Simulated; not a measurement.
Isolated molecules relaxed with PBE0-D4/def2-TZVP; ΔE leaves out vibrations. CCSD(T)/CBS is the MP2 limit (def2-TZVPP, def2-QZVPP) plus CCSD(T) − MP2 in def2-TZVPP, frozen cores. Functionals use def2-TZVPP. HSE06 is defined as in plane-wave codes. Elements past krypton have def2 core potentials. For Se, Te outer-core shells are correlated without core-valence functions, which leaves a few kJ/mol of doubt a bond. Scalar relativity is left out up to krypton. One conformer a species, not always the lowest.

Consider the formal exchange of groups at a Te–C bond: `[Se]=C[TeH]` + `C[CH2][AlH2]` → `[AlH2][CH2]C[TeH]` + `C=[Se]`.

`[Se]=C[TeH]`:

Cartesian coordinates in Å:
```
Se 0.377 -2.268 -0.024
C 0.317 -0.517 0.086
Te -1.295 0.646 -0.462
H 1.161 0.056 0.463
H -0.560 2.083 -0.062
```

`C[CH2][AlH2]`:

Cartesian coordinates in Å:
```
C -1.222 0.522 -0.099
C 0.305 0.555 -0.094
Al 1.227 -1.147 0.207
H -1.657 1.512 -0.273
H -1.622 0.156 0.851
H -1.610 -0.142 -0.877
H 0.670 1.260 0.666
H 0.683 0.967 -1.040
H 2.818 -1.194 0.214
H 0.408 -2.491 0.446
```

`[AlH2][CH2]C[TeH]`:

Cartesian coordinates in Å:
```
Al -1.796 -0.817 -0.820
C 0.123 -0.551 -0.485
C 0.448 0.546 0.509
Te 2.592 0.720 0.774
H -2.866 0.087 -0.069
H -2.263 -1.939 -1.843
H 0.602 -0.359 -1.454
H 0.536 -1.515 -0.156
H 0.095 1.521 0.175
H 0.027 0.347 1.494
H 2.503 1.959 1.875
```

`C=[Se]`:

Z-matrix (Å, degrees):
```
C
Se 1 1.741
H 1 1.087 2 121.8
H 1 1.087 2 121.8 3 -180.0
```

| level | ΔE (eV) |
| --- | --- |
| HSE06-D4 | 0.36 |
| HF/def2-SVP | 0.15 |

Task: What does CCSD(T)/CBS give? (An estimate is asked.)

Result: the program gave: +0.24 eV. The listed levels differ from it by 0.12, -0.09 eV.

Task: What do rigid-rotor, harmonic-oscillator terms from PBE0-D4/def2-TZVP frequencies (298.15 K, 1 bar) make of the CCSD(T)/CBS value? (Best estimate.)

Result: Computed: ΔZPE = -0.03 eV, ΔH = +0.22 eV, ΔS = -3 J/(mol·K), ΔG = +0.23 eV.

Largest T1 diagnostic among the species: 0.015.

From r2SCAN to r2SCAN0 (25 % exact exchange), in def2-TZVPP and without D4, ΔE moves by −0.08 eV. Leaving LDA and LC-ωPBE aside and taking each functional with its dispersion term where it has one, the values, not all of them listed here, spread over 0.19 eV, from ωB97M-V to PBE-D4. In def2-TZVPP, CCSD(T) changes the Hartree–Fock value by +0.06 eV (the triples alone add +0.03 eV) and MP2 changes it by +0.14 eV.

CCSD(T)/CBS has its own doubt, a few kJ/mol and more with outer-core shells, so smaller differences from it don't rank the levels.

Wall-clock times of runs on species here (4 to 11 atoms): PBE-D4/def2-TZVPP single point (4 runs), 0.55 to 2.7 s each on 2 to 4 threads; LC-wPBE/def2-TZVPP single point (3 runs), 0.65 to 3 s each on 2 to 4 threads; B97M-V/def2-TZVPP single point (4 runs), 2 to 9 s each on 2 to 4 threads; MP2/def2-QZVPP single point (3 runs), 12 to 27 s each on 2 to 4 threads; CCSD(T)/def2-QZVPP single point, 33 s on 4 threads; PBE0-D4/def2-TZVP vibrational analysis (4 runs), 11 s to 2.3 min each on 2 to 4 threads. They ran on Arm Neoverse V1 or Arm Neoverse V2 (where recorded). Some hosts were shared with other jobs. The program was a development build.
